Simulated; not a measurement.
AlCl₃, singlet, at a GFN2-xTB geometry (such geometries of metal compounds can be far from the true shape).

Here is a job for the program.
Input:
```yaml
crystal:
  periodic: [false, false, false]
  atoms:
    - {symbol: Al, position_ang: [0.00007163, -0.00003268, -0.01168397]}
    - {symbol: Cl, position_ang: [0.01172470, 2.02980854, -0.00262734]}
    - {symbol: Cl, position_ang: [1.75194248, -1.02503148, 0.01658624]}
    - {symbol: Cl, position_ang: [-1.76372195, -1.00475207, -0.00502410]}
basis:
  gaussian:
    orbitals: def2-SVP
    fitting: {mean_field: cc-pVTZ-JKFIT, correlation: cc-pVTZ-RIFIT}
magnetization: {spin_polarized: false}
correlation: {method: ccsd_t}
```

Q: Give the coupled-cluster correlation energy (without the perturbative part) at the level CCSD(T)/def2-SVP.

A: -0.4836 Eh

Q: Give the MP2 correlation energy at the level CCSD(T)/def2-SVP.

A: -0.4469 Eh

Q: What T1 diagnostic does CCSD(T)/def2-SVP give?

A: 0.009

Q: What is the computed number of basis functions (CCSD(T)/def2-SVP)?

A: 72

Q: Estimate the total energy that CCSD(T)/def2-SVP returns for this input.

A: -1620.6250 Eh
